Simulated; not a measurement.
Stepwise reaction of `C[O][InH][O]C` with hydrogen chloride, as a gas-phase model of exchange steps in deposition or etching. ΔE in kJ/mol; ΔG adds harmonic PBE0-D4 terms to CCSD(T)/CBS, at 1 bar.

Program: an electronic-structure code. Geometries: PBE0-D4/def2-TZVP. ΔE: electronic, gas phase. CBS: MP2 limit from def2 TZ/QZ plus the TZ coupled-cluster correction, frozen cores. This one scheme is used for every species. Functionals use def2-TZVPP. B3LYP here is the variant with VWN-RPA as its local correlation; programs differ in this. def2 core potentials past Kr. For In outer-core shells are correlated without core-valence functions, which leaves a few kJ/mol of doubt a bond. Each species was taken in one conformer, which may not be the lowest.

```
step                                         reaction  PBE-D4  B3LYP-D4  ωB97M-V  CCSD(T)/CBS  ΔG(400 K)
   2  `C[O][InH][Cl]` + HCl → `[Cl][InH][Cl]` + CH₃OH   -81.9     -85.6    -89.4        -82.8      -76.6
```

Problem. Give the row of step 1, `C[O][InH][O]C` + HCl → `C[O][InH][Cl]` + CH₃OH. (Best estimate.)

Solution. The calculation gave: 
```tsv
step	reaction	PBE-D4	B3LYP-D4	ωB97M-V	CCSD(T)/CBS	ΔG(400 K)
1	`C[O][InH][O]C` + HCl → `C[O][InH][Cl]` + CH₃OH	-98.0	-100.5	-103.4	-97.6	-87.2
```

Problem. By hand: ΔE of the 2 steps together at CCSD(T)/CBS.

Solution. (-97.6) + (-82.8) = -180.4 kJ/mol, or -90.2 kJ/mol a step.

In ΔE each step is higher than the one before. All are downhill at CCSD(T)/CBS. ΔG lies between -87.2 and -76.6 kJ/mol a step. PBE-D4 differs from CCSD(T)/CBS by -0.4 to 0.9 kJ/mol a step. Isolated molecules leave out the surface, adducts and barriers. Largest T1 diagnostic: 0.017.

Wall-clock times of runs on species here (2 to 12 atoms): PBE-D4/def2-TZVPP single point (5 runs), 0.25 to 3.4 s each; B3LYP-D4/def2-TZVPP single point (5 runs), 0.25 to 6.5 s each; PBE0-D4/def2-TZVP relaxation (5 runs), 0.65 s to 2.6 min each; PBE0-D4/def2-TZVP vibrational analysis (5 runs), 1.5 s to 3.9 min each. They ran on 2 to 4 threads of Arm Neoverse V1 (where recorded). Some hosts were shared, so the times are rough. The program was a development build.
